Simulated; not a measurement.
Results of a calculation; reference values are marked as such.
All-electron atom: the seaborgium ion Sg4+ in [Rn] 5f14 6d1 6f1 (not the ground configuration).

Code: a radial shooting solver on a logarithmic mesh with Libxc functionals. Model: Dirac Kohn-Sham, PBE, spin-unpolarised, spherical densities, point nucleus; open shells are shared between the two j in proportion to 2j + 1.

Energy parts (hartree):
| part | energy |
|---|---|
| total | -40824.1983 |
| kinetic | 55848.3424 |
| electron-nucleus | -110683.6732 |
| Hartree | 14639.9856 |
| exchange-correlation | -628.8531 |

Orbitals (lengths in bohr, moments of r in powers of bohr; <r^-3> diverges for s and p1/2):
| orbital | occ. | eigenvalue (hartree) | <r^2> | <r^-3> | small-component weight |
|---|---|---|---|---|---|
| 1s1/2 | 2 | -6099.908 | 0.0001687 | - | 1.81e-01 |
| 2s1/2 | 2 | -1208.389 | 0.002426 | - | 4.39e-02 |
| 2p1/2 | 2 | -1168.907 | 0.001610 | - | 4.41e-02 |
| 2p3/2 | 4 | -875.0410 | 0.002764 | 59880 | 3.45e-02 |
| 3s1/2 | 2 | -319.5048 | 0.01591 | - | 1.53e-02 |
| 3p1/2 | 2 | -301.8769 | 0.01408 | - | 1.53e-02 |
| 3p3/2 | 4 | -231.6889 | 0.02008 | 15840 | 1.25e-02 |
| 3d3/2 | 4 | -206.0336 | 0.01479 | 2858 | 1.24e-02 |
| 3d5/2 | 6 | -193.2918 | 0.01634 | 1995 | 1.17e-02 |
| 4s1/2 | 2 | -89.33693 | 0.07199 | - | 5.86e-03 |
| 4p1/2 | 2 | -81.14292 | 0.07066 | - | 5.75e-03 |
| 4p3/2 | 4 | -61.59760 | 0.09545 | 4516 | 4.66e-03 |
| 4d3/2 | 4 | -49.33529 | 0.09164 | 788.2 | 4.44e-03 |
| 4d5/2 | 6 | -46.01811 | 0.09890 | 531.8 | 4.20e-03 |
| 4f5/2 | 6 | -29.87409 | 0.08678 | 141.7 | 3.85e-03 |
| 4f7/2 | 8 | -28.92231 | 0.09004 | 129.7 | 3.76e-03 |
| 5s1/2 | 2 | -22.93108 | 0.2859 | - | 2.13e-03 |
| 5p1/2 | 2 | -19.45237 | 0.3016 | - | 2.01e-03 |
| 5p3/2 | 4 | -14.12668 | 0.4068 | 1221 | 1.58e-03 |
| 5d3/2 | 4 | -9.20354 | 0.4751 | 187.5 | 1.35e-03 |
| 5d5/2 | 6 | -8.43314 | 0.5155 | 123.7 | 1.26e-03 |
| 5f5/2 | 6 | -2.82924 | 0.8435 | 21.31 | 8.07e-04 |
| 5f7/2 | 8 | -2.69208 | 0.8892 | 19.02 | 7.71e-04 |
| 6s1/2 | 2 | -5.00211 | 1.287 | - | 5.65e-04 |
| 6p1/2 | 2 | -3.87417 | 1.525 | - | 4.75e-04 |
| 6p3/2 | 4 | -2.90878 | 2.181 | 209.3 | 3.32e-04 |
| 6d3/2 | 0.4 | -1.65490 | 3.636 | 20.79 | 1.95e-04 |
| 6d5/2 | 0.6 | -1.57102 | 3.979 | 13.43 | 1.78e-04 |
| 6f5/2 | 0.428571 | -0.70500 | 12.85 | 0.9038 | 5.36e-05 |
| 6f7/2 | 0.571429 | -0.69919 | 13.16 | 0.8507 | 5.32e-05 |

The highest occupied level is 6f7/2 at -19.026 eV. The density falls to 0.001 e/bohr^3 at r = 4.24 bohr. Summed over all electrons, <r^2> = 54.37 bohr^2, which gives a Langevin (diamagnetic) susceptibility term of -43.1 x 10^-6 cm^3/mol.

The calculation behind this took 0.33 s of wall time on one thread (processor not recorded).
